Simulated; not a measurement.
# Abstraction of H: GeH4 + CHF2O → GeH3 + CH2F2O

Species: GeH4 (germane) `[GeH4]`, singlet; CHF2O `[O]C(F)F`, doublet; GeH3 `[GeH3]`, doublet; CH2F2O `OC(F)F`, singlet. A radical takes H: the energy is the difference in strength between the Ge–H bond broken and the O–H bond made.

Shapes, held fixed at every level: PBE0-D4/def2-TZVP. Flexible molecules stand in one conformer, not always the lowest. Programs: an electronic-structure code. The zero-point and thermal change to 298 K, harmonic and unscaled (PBE0-D4/def2-TZVP), is +12.4 kJ/mol.

```tsv
level	kind	ΔH(298 K) (kJ/mol)	less CCSD(T)/def2-TZVPP	core time (sum over the molecules)
HF/def2-SVP	Hartree–Fock	-66.2	+52.3	–
SPW92/def2-TZVPP	LDA	-134.1	-15.6	5 s
B3LYP-D4/def2-TZVPP	global hybrid	-108.3	+10.2	14 s
BHLYP-D4/def2-TZVPP	global hybrid	-99.4	+19.1	13 s
PBE0-D4/def2-TZVPP	global hybrid	-113.6	+4.9	13 s
wB97X-V/def2-TZVPP	range-separated hybrid	-106.0	+12.5	33 s
B2PLYP/def2-TZVPP	double hybrid	-117.7	+0.8	16 s
CCSD(T)/def2-TZVPP	coupled cluster or CI	-118.5	0.0	1.9 min
```

The highest level, CCSD(T)/def2-TZVPP, gives ΔH(298 K) = -118.5 kJ/mol; the levels span -134.1 to -66.2. The column of differences is taken from that level and isn't an error. No measured value is set beside it here. Open shells run unrestricted unless RO is named. Relativity is left out for Ge unless named. Correlated rows may include outer-core shells of Ge, which these sets cover unevenly. Core time is wall time times threads, on shared x86 and Arm servers, and rough.

Cost: 36 timed runs behind this (inputs of 4 to 6 atoms) took 0.4 to 39 s of wall time each (median 1.9 s), on 2 threads (processor not recorded). Among them: CCSD(T)/def2-SVP single point (4 runs), 0.55 to 2.8 s each; BHLYP-D4/def2-TZVPP single point (4 runs), 0.75 to 3.5 s each; wB97X-V/def2-TZVPP single point (4 runs), 1.9 to 9 s each; PBE0-D4/def2-TZVP vibrational analysis (4 runs), 6.5 to 39 s each. Each time covers all that its run computed. The program was a development build.
